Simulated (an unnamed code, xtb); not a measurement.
One start relaxed at several levels (xtb for GFN2-xTB, else the unnamed code in def2-TZVP with def2 ECPs; the unnamed code runs restricted): Au2Cl2, start arrangement: two intended bridges, folded.

```xyz
4

Au     0.0718    -1.3156    -0.8534
Au     0.9543     0.5552     1.1159
Cl     0.4002     1.1921    -1.3119
Cl    -1.4262    -0.4318     1.0495
```
Charge 0, spin multiplicity 1.

Bonds are judged by distance (1.2 times the sum of covalent radii, 1.32 for bridging hydrogen, 1.5 where pieces are held stiffly; atoms across a flat four-ring of two O, N, S or halogen bridges, and doubly bridged s-block atoms, are not joined).

```csv
level,first stationary point,lowering from it (kcal/mol),final structure,point group,Au–Cl bonds (Å),lowest mode (cm⁻¹),"rough cost (core-s, shared machine)"
GFN2-xTB,minimum,0.0,"planar, 4 bonds (2 Au with 2 neighbours, 2 Cl with 2 neighbours)",D2h,2.477 to 2.478,29,-
PBE0-D3(BJ),minimum,0.0,"planar, 4 bonds (2 Au with 2 neighbours, 2 Cl with 2 neighbours)",D2h,2.484,73,100
```

Spin–orbit coupling is left out, which matters for heavy atoms.
PBE0-D3(BJ): Another start of this set ends 11.6 kcal/mol lower at this level (planar, 4 bonds (1 Au with 2 neighbours, 1 Au with 3 neighbours, 1 Cl with 1 neighbour, 1 Cl with 2 neighbours); Cs).
